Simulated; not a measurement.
CH5GeNSi (`[GeH3][C]1=N[SiH2]1`), relaxed with RKS PBE0-D4/def2-TZVP from a PBE-D4/def2-SVP geometry. The force threshold is 0.005 eV/Å; the program also tests the step.

The species carries charge 0 and has multiplicity 1.

Start:

```xyz
9

Ge    1.653    0.581    0.138
C    -0.151   -0.213    0.197
N    -0.714   -1.055    0.987
Si   -1.871   -0.505   -0.355
H     1.484    2.119    0.220
H     2.280    0.201   -1.226
H     2.510    0.050    1.314
H    -2.198   -1.546   -1.373
H    -2.994    0.367    0.098
```

```json
{"step": "1", "energy (eV)": "-66990.0980", "largest force (eV/Å)": "1.287", "largest move (Å)": "0.000"}
{"step": "2", "energy (eV)": "-66990.1374", "largest force (eV/Å)": "0.507", "largest move (Å)": "0.025"}
{"step": "3", "energy (eV)": "-66990.1509", "largest force (eV/Å)": "0.182", "largest move (Å)": "0.020"}
{"step": "4", "energy (eV)": "-66990.1519", "largest force (eV/Å)": "0.099", "largest move (Å)": "0.008"}
{"step": "5", "energy (eV)": "-66990.1522", "largest force (eV/Å)": "0.012", "largest move (Å)": "0.006"}
{"step": "6", "energy (eV)": "-66990.1522", "largest force (eV/Å)": "0.028", "largest move (Å)": "0.006"}
{"step": "7", "energy (eV)": "-66990.1522", "largest force (eV/Å)": "0.014", "largest move (Å)": "0.006"}
{"step": "8", "energy (eV)": "-66990.1522", "largest force (eV/Å)": "0.005", "largest move (Å)": "0.002"}
{"step": "9", "energy (eV)": "-66990.1522", "largest force (eV/Å)": "0.001", "largest move (Å)": "0.001"}
```

End:

```xyz
9

Ge    1.637    0.579    0.132
C    -0.157   -0.198    0.174
N    -0.703   -1.032    0.969
Si   -1.855   -0.529   -0.316
H     1.483    2.103    0.223
H     2.271    0.206   -1.215
H     2.468    0.036    1.303
H    -2.181   -1.524   -1.355
H    -2.963    0.359    0.084
```

Hardware: 4 threads of a server CPU on a shared host. Wall time 44 s, peak host memory 0.51 GiB.
